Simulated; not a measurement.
Calculated with an electronic-structure code (gas phase, PBE0-D4/def2-TZVP geometries, no zero-point term in ΔE). CCSD(T)/CBS adds triple-zeta CCSD(T) − MP2 to the extrapolated MP2 energy (def2 sets, frozen cores). Functionals use def2-TZVPP. HSE06 is defined as in plane-wave codes. Each species was taken in one conformer, which may not be the lowest.

Consider the formal exchange of groups at the Si–S bond: `SS[SiH]1CO1` + `C[S][AlH][Cl]` → `[Cl][AlH][SiH]1CO1` + `CSSS`.

Problem. Is it downhill or uphill in electronic energy at CCSD(T)/CBS, and by how much? (Best estimate.)

Solution. The program gave: Uphill: ΔE = +177.4 kJ/mol.

Problem. What do these levels give: revPBE-D4, r2SCAN-D4, CAM-B3LYP-D4, revPBE, BLYP, HSE06, BHLYP, RPA@PBE/def2-TZVPP, HF/def2-SVP, CCSD/def2-SVP, HF/def2-TZVPP, MP2/def2-QZVPP? (An estimate is asked.)

Solution. The program gave: revPBE-D4 146.7, r2SCAN-D4 166.8, CAM-B3LYP-D4 174.1, revPBE 142.8, BLYP 149.0, HSE06 160.7, BHLYP 178.7, RPA@PBE/def2-TZVPP 173.7, HF/def2-SVP 202.5, CCSD/def2-SVP 191.9, HF/def2-TZVPP 193.1, MP2/def2-QZVPP 187.3 kJ/mol.

Largest T1 diagnostic among the species: 0.015.

Leaving LDA and LC-ωPBE aside and taking each functional with its dispersion term where it has one, the values, not all of them listed here, spread over 34.4 kJ/mol, from revPBE-D4 to ωB97M-V. LDA lies +4.1 kJ/mol from PBE without D4. In def2-TZVPP, CCSD(T) changes the Hartree–Fock value by −13.2 kJ/mol (the triples alone add −3.3 kJ/mol) and MP2 changes it by −4.0 kJ/mol.

Wall-clock times of runs on species here (8 to 9 atoms): revPBE-D4/def2-TZVPP single point (4 runs), 1.9 to 2.8 s each; PBE0-D4/def2-TZVPP single point (4 runs), 3 to 4.5 s each; wB97M-V/def2-TZVPP single point (4 runs), 11 to 15 s each; PBE0-D4/def2-TZVP vibrational analysis (4 runs), 1.8 to 2.8 min each. They ran on 2 to 4 threads of Arm Neoverse V1 (where recorded). Some hosts were shared with other jobs. The program was a development build.
